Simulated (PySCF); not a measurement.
A survey of $^{33}$S NMR shifts

PySCF 2.14 calculation with geometry: GFN2-xTB and shielding tensors at PBE0/pcSseg-1 (GIAO); isolated molecule, a single conformation, fast rotation and ring inversion assumed for equivalent nuclei, non-relativistic Hamiltonian.

Shieldings were converted by a linear fit to measured shifts: $^{33}$S (scatter 33.3 ppm rms vs sulfate, solution or neat liquid). A few per cent of atoms miss by over 2 rms, more outside the fitted compound classes.

Task: Give the $^{33}$S shifts of `OC[P@@H](=S)c1ccsc1`, `C[S@](=O)C1CCNCC1`, `CCC[P@@](P)(=S)CC`, `C/N=C\[C@@H]1CCS1(=O)=O`.

Result: 
```
                                                   compound               environment  δ (ppm)
[OH:1][CH2:2][P@@H:3](=[S:4])[c:5]1[cH:6][cH:7][s:8][cH:9]1  S8: aromatic ring sulfur      -79
[OH:1][CH2:2][P@@H:3](=[S:4])[c:5]1[cH:6][cH:7][s:8][cH:9]1    S4: sulfur bonded to P     -640
                                          C[S@](=O)C1CCNCC1          sulfoxide sulfur      -24
                                          CCC[P@@](P)(=S)CC        sulfur bonded to P     -430
                                    C/N=C\[C@@H]1CCS1(=O)=O            sulfone sulfur      -21
```

Time and hardware: 4 timed runs behind this (PBE0/pcSseg-1 NMR shielding; inputs of 16 to 22 atoms) took 25 s to 2.1 min of wall time each, on one thread (processor not recorded).
